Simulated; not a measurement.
C2H10HfN2, SMILES `[CH3][Hf]([CH3])([NH2])[NH2]`, 15 atoms. Charge 0, multiplicity 1. Correlated methods include outer-core shells of Hf, which these sets cover unevenly. Hf: def2 effective core potential. All runs use 4 threads of an Intel Xeon 6975P-C on a shared host. Correlated methods freeze the cores.

(1) How many basis functions does each run have, and how long does it take? RKS ωB97M-V/def2-QZVPP energy; RKS PBE0-D4/def2-QZVPP energy; RKS BLYP-D4/def2-TZVPP energy; RKS PBE0-D4/def2-TZVP relaxation (13 steps); direct RPA on PBE orbitals/def2-TZVPP energy; RKS CAM-B3LYP-D4/def2-TZVPP energy; RHF-CCSD(T)/def2-SVP energy; RKS ωB97M-V/def2-SVP energy; RKS PBE0-D4/def2-SVP energy; RKS r2SCANh-D4/def2-TZVPP energy; RHF-MP2/def2-TZVPP energy; RKS PBE0-D4/def2-TZVP frequencies. (Estimate.)

## Answers

(1) Computed: Other jobs shared the machine, so times are rough.

```
                                level                    job  functions  wall time  peak host memory (GiB)
                 RKS PBE0-D4/def2-SVP                 energy        138     0.95 s                    0.53
               RKS BLYP-D4/def2-TZVPP                 energy        320      1.9 s                    0.47
          RKS CAM-B3LYP-D4/def2-TZVPP                 energy        320        3 s                     1.1
                 RKS ωB97M-V/def2-SVP                 energy        138      3.5 s                    0.53
            RKS r2SCANh-D4/def2-TZVPP                 energy        320      3.8 s                    0.92
                   RHF-MP2/def2-TZVPP                 energy        320      3.9 s                    0.97
direct RPA on PBE orbitals/def2-TZVPP                 energy        320        6 s                     1.1
               RKS PBE0-D4/def2-QZVPP                 energy        609      6.5 s                     2.4
                 RHF-CCSD(T)/def2-SVP                 energy        138      9.5 s                     1.3
               RKS ωB97M-V/def2-QZVPP                 energy        609       14 s                       3
                RKS PBE0-D4/def2-TZVP  relaxation (13 steps)        224       33 s                    0.69
                RKS PBE0-D4/def2-TZVP            frequencies        224    2.6 min                    0.71
```
